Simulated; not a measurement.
FH$_{4}$NO$_{2}$Si (`N[Si](O)(O)F`). Charge 0, multiplicity 1.

| atom | x (Å) | y (Å) | z (Å) |
| --- | --- | --- | --- |
| N1 | -1.0790 | -0.8303 | 0.2502 |
| Si2 | 0.2914 | 0.1496 | 0.1628 |
| O3 | -0.2353 | 1.5793 | -0.4148 |
| O4 | 1.4628 | -0.5757 | -0.7065 |
| F5 | 1.0250 | 0.4324 | 1.5484 |
| H6 | -1.0106 | -1.8118 | 0.4571 |
| H7 | -1.9716 | -0.4454 | 0.5088 |
| H8 | 0.2933 | 2.3524 | -0.2136 |
| H9 | 1.2240 | -0.8505 | -1.5925 |

List the harmonic frequencies (cm⁻¹, unscaled) at PBE0-D4/def2-TZVP. (Estimate.)

The calculation gave: 191, 213, 274, 281, 348, 356, 366, 388, 407, 772, 805, 829, 844, 948, 988, 1007, 1579, 3627, 3723, 3932, 3934.

Is this a minimum?

Yes, all 21 modes are real.

Give the ideal-gas thermochemistry at 298.15 K and 1 bar (rigid rotor, harmonic oscillator; point group C1, symmetry number 1).

Zero-point energy 154.4 kJ/mol; H(298) − E = 175.1 kJ/mol; entropy 332.9 J/(mol·K), of which translation 165.9, rotation 109.2, vibration 57.8; G(298) − E = 75.9 kJ/mol.

Rotational constants (cm⁻¹)?

0.1374, 0.1325, 0.1217.

Wall times of runs on this molecule (9 atoms): PBE0-D4/def2-TZVP relaxation, 13 s; PBE0-D4/def2-TZVP vibrational analysis, 61 s. They ran on 4 threads of Intel Xeon 6975P-C. The hosts were shared with other jobs. The program was a development build.
